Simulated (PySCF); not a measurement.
Geometry:
| atom | x (Å) | y (Å) | z (Å) |
| --- | --- | --- | --- |
| Ru1 | 0.463 | -0.004 | 0.246 |
| N2 | -1.654 | -0.030 | 0.907 |
| H3 | -2.154 | -0.874 | 0.631 |
| H4 | -2.193 | 0.773 | 0.588 |
| H5 | -1.661 | -0.005 | 1.926 |
| N6 | -0.345 | 0.009 | -1.976 |
| H7 | -1.261 | -0.398 | -2.165 |
| H8 | 0.321 | -0.527 | -2.529 |
| H9 | -0.352 | 0.952 | -2.359 |
| C10 | 2.229 | 0.008 | -0.280 |
| O11 | 3.326 | 0.010 | -0.638 |
| C12 | 0.688 | 1.669 | 1.085 |
| O13 | 0.891 | 2.594 | 1.753 |
| C14 | 0.725 | -1.667 | 1.091 |
| O15 | 0.943 | -2.586 | 1.763 |

Geometry: PBE0-D3(BJ)/def2-SVP; GIAO shifts from PySCF 2.14.0 with density-fitted response routines, gas phase, scalar relativity only through the core potential, averaged over equivalent atoms.

At PBE0/pcSseg-1 (def2-TZVP on Ru) (206 basis functions, 78 s wall time on 1 thread of an Intel Xeon, shared host):
```csv
atoms,δ (ppm)
N2/N6,-7.5
H3/H4/H5/H7/H8/H9,1.40
C10/C12/C14,230.0
O11/O13/O15,437.1
```

δ = σ(ref) − σ, references computed at the same level: 15N (σref 265.67) vs NH3; 1H (σref 31.27) and 13C (σref 184.41) vs TMS; 17O (σref 334.56) against H2O.

Problem. Predict the values at wB97X-D/pcSseg-1 (def2-TZVP on Ru) on the same geometry.

Solution. 
```tsv
atoms	δ at wB97X-D/pcSseg-1 (def2-TZVP on Ru)	change
N2/N6	-11.8	-4.3
H3/H4/H5/H7/H8/H9	1.29	-0.11
C10/C12/C14	231.9	+1.9
O11/O13/O15	438.3	+1.2
```

Shifts are taken against calculated references (same method and geometry level): NH3 for 15N (σref 263.98); 1H (σref 31.38), 13C (σref 184.54) against TMS; 17O (σref 333.19) vs H2O.

The largest change is at N2/N6 (nitrogen bonded to Ru, 3 H). Cost: 206 basis functions, 79 s wall time on 1 thread of an Intel Xeon, shared host.

Ru is described by an effective core potential, so it has no shielding of its own here; spin–orbit effects on the atoms bonded to it, which can be large, are absent, and the values of these neighbours are rough. The averaged H atoms aren't alike in the static structure (σ from 29 to 31 ppm); the average presumes fast exchange among these sites. Unscaled 17O shifts of doubly bonded oxygen tend to come out too high, by tens of ppm or more. Experimental scales use liquid or dissolved standards, which lie at an offset from isolated NH3 (liquid NH3: subtract about 20 ppm) and H2O (liquid H2O: subtract about 36 ppm).
